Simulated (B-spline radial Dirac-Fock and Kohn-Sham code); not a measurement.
Method: Dirac-Fock (average of configuration) total-energy differences with a finite nucleus, the Breit interaction including its frequency dependence, and self-energy and vacuum-polarisation corrections. Computed with a B-spline atomic structure program. Free neutral atoms up to Cf, the lines Kα1, Kβ1, Lα1, Lβ1, Lβ2, Lγ1, Lℓ and Mα1 where both subshells are closed (so no Lα of most 3d metals and no Mα of most lanthanides); Na, Y were not searched.

**Question.** Tc Kα1 is computed at 18365.5 eV. Which of the searched lines of other elements lie within 150 eV and could overlap it in an energy-dispersive spectrum?

**Answer.** Ac Lγ1 at 18401.2 eV (+36); Pu Lβ1 at 18292.6 eV (-73).
